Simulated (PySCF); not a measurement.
The aim was a calculation of BF3, charge +1, doublet, at a GFN2-xTB geometry (a state made from the parent by changing its charge; the spin is typed, not shown lowest) with SVWN5/cc-pVDZ (PySCF).

PySCF was given this input:
```python
from pyscf import gto, scf, dft

mol = gto.M(
    atom='''
B     0.02352184   -0.01117286    0.01055355
F    -1.11173673   -0.66659873   -0.01863019
F    -0.01440353    1.20151482   -0.48663557
F     1.11307256   -0.52870895    0.49940267
''',
    basis='cc-pvdz',
    charge=1,
    spin=1,
    verbose=4,
)

mf = dft.UKS(mol)
mf.xc = 'lda,vwn'
mf.disp = 'd3-bj'
mf.kernel()
mf.analyze()
```

It wrote (shortened):

```
number of NR cGTOs = 56
basis = cc-pvdz
ecp = {}

******** <class 'pyscf.dft.uks.UKS'> ********
method = UKS
initial guess = minao
damping factor = 0
level_shift factor = 0
DIIS = <class 'pyscf.scf.diis.CDIIS'>
diis_start_cycle = 1
diis_space = 8
diis_damp = 0
SCF conv_tol = 1e-09
SCF conv_tol_grad = None
SCF max_cycles = 50
direct_scf = True
direct_scf_tol = 1e-13
number electrons alpha = 16  beta = 15
XC library pyscf.dft.libxc version 7.1.2
    S. Lehtola, C. Steigemann, M. J. T. Oliveira, and M. A. L. Marques,  SoftwareX 7, 1–5 (2018)
XC functionals = lda,vwn
    P. A. M. Dirac,  Math. Proc. Cambridge Philos. Soc. 26, 376 (1930)
    F. Bloch,  Z. Phys. 57, 545 (1929)
    S. H. Vosko, L. Wilk, and M. Nusair,  Can. J. Phys. 58, 1200 (1980)
radial grids:
    Treutler-Ahlrichs [JCP 102, 346 (1995); DOI:10.1063/1.469408] (M4) radial grids

becke partition: Becke, JCP 88, 2547 (1988); DOI:10.1063/1.454033
pruning grids: <function nwchem_prune>
grids dens level: 3
symmetrized grids: False
atomic radii adjust function: <function treutler_atomic_radii_adjust>
small_rho_cutoff = 0
Set gradient conv threshold to 3.16228e-05
tot grids = 56832
Traceback (most recent call last):
  File "input.py", line 19, in <module>
    mf.kernel()
  File "<string>", line 2, in kernel
  File "site-packages/pyscf/scf/hf.py", line 2099, in scf
  File "site-packages/pyscf/scf/hf.py", line 133, in kernel
  File "site-packages/pyscf/scf/hf.py", line 311, in energy_tot
  File "site-packages/pyscf/scf/dispersion.py", line 256, in check_disp
ValueError: Unknown dispersion version d3-bj.
```

Question: Diagnose this run.

Answer: The dispersion key is misspelt. The program stops before any SCF cycle: `ValueError: Unknown dispersion version d3-bj.`. Mend: drop it, as the mended run does. The valid spelling is d3bj, but that works only with a functional for which D3(BJ) parameters exist.
```diff
 mf.xc = 'lda,vwn'
-mf.disp = 'd3-bj'
 mf.kernel()
```
The mended run converges to -321.86623 Eh.
